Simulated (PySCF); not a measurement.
**Successive ionisation energies of lawrencium**

Calculated with PySCF 2.14, two-component X2C-1e (Gaussian nucleus, no Breit or QED terms), each ion in its own even-tempered basis; GMP2 freezes the deep shells of the larger ions and drops the highest virtual spinors; eV.

```
  ion      configuration  GHF (screened spin-orbit)  GMP2 (screened spin-orbit)         NIST         kind
Lr⁶⁹⁺  [Ar] 3d10 4s2 4p4                     5154.5                      5155.5    5160 ± 50  theoretical
Lr⁷⁰⁺  [Ar] 3d10 4s2 4p3                     5242.0                      5242.9    5250 ± 60  theoretical
Lr⁷¹⁺  [Ar] 3d10 4s2 4p2                     5906.5                      5908.1    5920 ± 60  theoretical
Lr⁷²⁺  [Ar] 3d10 4s2 4p1                     6011.0                      6011.5    6030 ± 70  theoretical
Lr⁷³⁺      [Ar] 3d10 4s2                     6254.0                      6257.1    6290 ± 90  theoretical
Lr⁷⁴⁺      [Ar] 3d10 4s1                     6350.1                      6351.5    6390 ± 90  theoretical
Lr⁷⁵⁺          [Ar] 3d10                     9927.1                      9928.6   9920 ± 100  theoretical
Lr⁷⁶⁺           [Ar] 3d9                    10115.6                     10117.1  10110 ± 110  theoretical
Lr⁷⁷⁺           [Ar] 3d8                    10314.4                     10315.6  10310 ± 120  theoretical
Lr⁷⁸⁺           [Ar] 3d7                    10526.4                     10526.5  10520 ± 120  theoretical
Lr⁷⁹⁺           [Ar] 3d6                    10728.1                     10727.9  10720 ± 140  theoretical
Lr⁸⁰⁺           [Ar] 3d5                    10923.9                     10923.8  10920 ± 150  theoretical
```

Problem. Where is the largest relative jump?

Solution. From Lr⁷⁴⁺ to Lr⁷⁵⁺: 6351.5 to 9928.6 eV, where the electron removed from [Ar] 3d10 comes from a deeper shell or subshell.
